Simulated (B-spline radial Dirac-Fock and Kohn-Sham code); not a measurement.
Calculated with an atomic code on a B-spline grid, using Dirac-Fock (average of configuration) total-energy differences with a finite nucleus, the Breit interaction including its frequency dependence, and self-energy and vacuum-polarisation corrections. Free atoms and ions in their tabulated ground configurations, energies from the vacuum level.

Problem. Order these levels by binding energy, lowest first.
A. Ra⁴⁺ 3d5/2
B. U⁴⁺ 3d5/2
C. At⁶⁺ 3p1/2
D. Bi³⁺ 3d3/2
E. Tm⁷⁺ 3p1/2
F. Pu³⁺ 3d5/2

Solution. E (2212.7 eV), D (2727.4 eV), A (3155.2 eV), B (3601.9 eV), F (3812.5 eV), C (4082.6 eV).
